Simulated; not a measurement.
`O=C[SiH2]Br` and `O=C[SiH2][SiH2]F` differ in one atom or group.

PBE0-D4/def2-TZVP geometries, multiplicity 1. Each molecule was computed in one conformer, which needn't be the lowest.

Scalar relativity is left out up to krypton.

```json
{"property": "LUMO energy (B3LYP/def2-TZVPP) / eV", "`O=C[SiH2]Br`": "-2.31"}
{"property": "HOMO energy (ωB97M-V/def2-TZVPP) / eV", "`O=C[SiH2]Br`": "-9.71"}
{"property": "HOMO energy (PBE0/def2-TZVPP) / eV", "`O=C[SiH2]Br`": "-7.44"}
{"property": "size of the dipole moment (PBE/def2-TZVPP) / D", "`O=C[SiH2]Br`": "0.76"}
{"property": "HOMO–LUMO gap (ωB97M-V/def2-TZVPP) / eV", "`O=C[SiH2]Br`": "9.92"}
{"property": "size of the dipole moment (B3LYP/def2-TZVPP) / D", "`O=C[SiH2]Br`": "0.95"}
```

Question: What does the change do to each property? (Estimate.)

Answer: Computed: 
```json
{"property": "LUMO energy (B3LYP/def2-TZVPP) / eV", "`O=C[SiH2][SiH2]F`": "-2.10", "shift": "0.21"}
{"property": "HOMO energy (ωB97M-V/def2-TZVPP) / eV", "`O=C[SiH2][SiH2]F`": "-9.61", "shift": "0.10"}
{"property": "HOMO energy (PBE0/def2-TZVPP) / eV", "`O=C[SiH2][SiH2]F`": "-7.32", "shift": "0.12"}
{"property": "size of the dipole moment (PBE/def2-TZVPP) / D", "`O=C[SiH2][SiH2]F`": "1.70", "shift": "0.94"}
{"property": "HOMO–LUMO gap (ωB97M-V/def2-TZVPP) / eV", "`O=C[SiH2][SiH2]F`": "10.05", "shift": "0.13"}
{"property": "size of the dipole moment (B3LYP/def2-TZVPP) / D", "`O=C[SiH2][SiH2]F`": "1.86", "shift": "0.91"}
```

With PBE0 the HOMO rises by 0.12 eV and the LUMO rises by 0.21 eV, so the gap widens by about 0.09 eV. PBE moves the HOMO by 0.14 eV and ωB97M-V by 0.10 eV. Dipoles are sizes alone; their direction can turn.

B3LYP here is the variant with VWN-RPA as its local correlation; programs differ in this.

Spin–orbit coupling is left out; it splits and shifts lone-pair levels of the heavy atoms by tenths of an eV.

Positive LUMOs are unbound, so they and the gaps depend on the basis.

Wall times of runs on species here (7 to 10 atoms): PBE0-D4/def2-TZVPP single point (2 runs), 2.8 to 3.4 s each on 2 to 4 threads; B97M-V/def2-TZVPP single point, 9 s on 2 threads; wB97M-V/def2-TZVPP single point (2 runs), 11 to 12 s each on 2 to 4 threads; PBE0-D4/def2-TZVP relaxation (2 runs), 24 to 33 s each on 2 to 4 threads; PBE0-D4/def2-TZVP vibrational analysis, 1.7 min on 2 threads. They ran on Arm Neoverse V1 or Arm Neoverse V2. The hosts were shared with other jobs. The program was a development build.
